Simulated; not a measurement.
The numbers below are computed, except where a source is named.
The nuclear charge of neutral neptunium is varied continuously with 93 electrons held in [Rn] 5f4 6d1 7s2. Code: a radial shooting solver on a logarithmic mesh with Libxc functionals. Model: scalar-relativistic Kohn-Sham, LDA (Slater exchange, Perdew-Wang correlation), spin-polarised, spherical densities, point nucleus; open shells are filled with parallel spins first (spin-orbit coupling, left out, can overturn this in heavy ions). By the Hellmann-Feynman theorem dE/dZ = E(electron-nucleus)/Z, the electronic potential at the nucleus. The scalar-relativistic energy here is not variational (the density holds large components alone), so the two differ by a part that grows with Z.

\begin{tabular}{lrrrrr}
Z & E (hartree) & E(electron-nucleus)/Z (hartree) & HOMO & e(HOMO) (eV) & <r> HOMO (bohr) \\ \hline
92.75 & -28554.7443 & -781.146 & 6d & -1.202 & 3.374 \\
93 & -28753.1377 & -784.757 & 6d & -2.769 & 3.133 \\
93.25 & -28952.4659 & -788.374 & 6d & -4.511 & 2.955 \\
93.5 & -29152.7313 & -792.000 & 6d & -6.404 & 2.815 \\
93.75 & -29353.9365 & -795.635 & 6d & -8.429 & 2.699 \\
94 & -29556.0843 & -799.281 & 6d & -10.575 & 2.600 \\
\end{tabular}

The central difference of E at Z = 93 is -795.443 hartree, to compare with the third column; the second derivative is -15 hartree.

Run times: 6 timed runs behind this took 0.4 to 0.42 s of wall time each (median 0.41 s), on one thread (processor not recorded).
